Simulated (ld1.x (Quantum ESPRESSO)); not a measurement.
Cutoff test, B (Z = 5), ultrasoft

| Property | Result |
| --- | --- |
| Element | B (Z = 5) |
| Generator | ld1.x (Quantum ESPRESSO) 7.5 |
| Type | ultrasoft |
| Functional | PBE |
| Relativity | scalar-relativistic |
| Frozen core | [He] |
| Valence charge | 3 |
| Reference configuration | 2s1.5 2p1.5 |
| Partial waves | 2s (bound): rcut 1.00, rcutus 1.35 bohr; 2s channel at 1.3 Ry: rcut 1.00, rcutus 1.35 bohr; 2p (bound): rcut 3.00, rcutus 4.80 bohr; 2p channel at 1.85 Ry: rcut 3.00, rcutus 4.80 bohr; 3d channel at -0.1 Ry: rc 2.75 bohr |
| Local potential | the d channel |
| Core correction | none |
| Augmentation charge | PSQ, radius 0.85 bohr |

The pseudo-atom Hamiltonian at the reference potential is diagonalised in spherical Bessel functions j_l(qr) that vanish at 20 bohr, with q² up to the cutoff. All-electron valence levels (Ry): 2s -0.7125, 2p -0.2824.

Task: How do the lowest levels (Ry) of each channel move with the cutoff, and are there ghosts?

Result:

```
cutoff (Ry)     s #1     s #2     p #1    p #2    d #1    d #2    f #1    f #2  Σ f·Δε (mRy)
          8  -0.7014  -0.0153  -0.2824  0.0318  0.0648  0.1576  0.1124  0.2422          16.7
         10  -0.7048  -0.0156  -0.2824  0.0317  0.0648  0.1575  0.1124  0.2422          11.6
         12  -0.7080  -0.0158  -0.2824  0.0317  0.0648  0.1575  0.1124  0.2422           6.8
         15  -0.7103  -0.0159  -0.2824  0.0317  0.0648  0.1575  0.1124  0.2422           3.4
         18  -0.7119  -0.0161  -0.2824  0.0317  0.0648  0.1575  0.1124  0.2422           0.9
         21  -0.7123  -0.0161  -0.2824  0.0317  0.0648  0.1575  0.1124  0.2422           0.3
         25  -0.7124  -0.0161  -0.2824  0.0317  0.0648  0.1575  0.1124  0.2422           0.1
        400  -0.7125  -0.0161  -0.2824  0.0317  0.0648  0.1575  0.1124  0.2422           0.0
```

Result: no extra level below or beside the all-electron valence levels (s, p, d, f tested); 10 mRy is reached at 12 Ry and 1 mRy at 18 Ry.

Run time: the calculation behind this took 1.9 s of wall time on one thread (processor not recorded).
